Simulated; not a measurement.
A made-up structure of CH5BOSi, singlet:

```
atom    x (Å)    y (Å)    z (Å)
 Si1  -0.6412   1.0921  -1.0473
  B2   1.5684  -0.4983   0.5006
  C3   0.5038  -1.2625   1.2062
  O4   0.3214  -0.1693   0.1658
  H5  -1.4987   0.3058  -1.9741
  H6  -1.5178   1.9703  -0.2270
  H7   0.2919   1.9343  -1.8396
  H8   0.4981  -2.3162   0.9435
  H9   0.4741  -1.0562   2.2719
```

It is relaxed with PBE-D4/def2-SVP and then PBE0-D4/def2-TZVP. Atoms count as bonded within 1.22 times the sum of their covalent radii (H–H: 0.88 Å). The end point is not checked to be a true minimum.

(1) Does its bonding change? (Judge from chemistry; the calculation decides.)

Answers

(1) The calculation gives: Yes. Formed: Si1–B2; broken: Si1–O4.

Where it ends: The first stage lowers the energy by 4.65 eV in 50 steps. It ends as CH₅BOSi ([SiH3][B]1[CH2][O]1):
| atom | x (Å) | y (Å) | z (Å) |
| --- | --- | --- | --- |
| Si1 | -0.4595 | 1.3015 | -0.8917 |
| B2 | -0.0273 | -0.3910 | 0.0767 |
| C3 | 0.6363 | -1.3023 | 1.0963 |
| O4 | -0.3556 | -1.6823 | 0.0537 |
| H5 | -1.4493 | 1.0912 | -1.9796 |
| H6 | -1.0034 | 2.2854 | 0.0823 |
| H7 | 0.7935 | 1.8571 | -1.4696 |
| H8 | 1.6143 | -1.7430 | 0.9267 |
| H9 | 0.2510 | -1.4166 | 2.1053 |

Labels in which every atom is bracketed show which atoms are joined, not bond orders.

For scale, one of the runs: PBE0-D4/def2-TZVP relaxation, 160 basis functions, launched by `dft run in.yaml --threads 2 --pin off --events-out ev --progress --plain --max-ram 4352MiB`. The run took about 34 s on 2 CPU threads of an Arm Neoverse V2 (shared host).
